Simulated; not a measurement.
`CC(C)N([SiH3])C(C)C` + `O[SiH2][SiH2]O` → `O[SiH2][SiH](O)[SiH3]` + `CC(C)NC(C)C`  (formal exchange of groups at the Si–N bond)

Gas-phase electronic energies from the program, PBE0-D4/def2-TZVP geometries. CBS: MP2 limit from def2 TZ/QZ plus the TZ coupled-cluster correction, frozen cores. DFT in def2-TZVPP. Each species was taken in one conformer, which may not be the lowest.

```csv
level,ΔE (kcal/mol)
PBE0-D4,4.9
r2SCAN,5.4
SCS-MP2/def2-TZVPP,10.4
CCSD/def2-TZVPP,8.1
```

(1) What does CCSD(T)/CBS give? (Best estimate.)

Largest T1 diagnostic among the species: 0.013.

Results:

(1) The calculation gave: +7.9 kcal/mol. The listed levels differ from it by -3.0, -2.5, 2.5, 0.2 kcal/mol.

From PBE to PBE0 (25 % exact exchange), in def2-TZVPP and without D4, ΔE moves by +1.5 kcal/mol. The D4 term adds +3.3 kcal/mol with B3LYP and +1.9 kcal/mol with PBE0; it sums over pairs of atoms, weighted by their polarisabilities, and B3LYP, whose exchange is more repulsive, gets the larger term.

CCSD(T)/CBS has its own doubt, a few kJ/mol and more with outer-core shells, so smaller differences from it don't rank the levels.

B3LYP here is the variant with VWN-RPA as its local correlation; programs differ in this.

Wall times of runs on species here (10 to 25 atoms): PBE0-D4/def2-TZVPP single point (4 runs), 3.3 to 5.5 s each on 2 to 4 threads, plus one NVIDIA H100 GPU for 2 of the runs; PBE0-D4/def2-TZVP vibrational analysis, 3 min on 2 threads. They ran on AMD EPYC 7R13 or Arm Neoverse V1 (where recorded). Some hosts and some GPUs were shared with other jobs. The program was a development build.
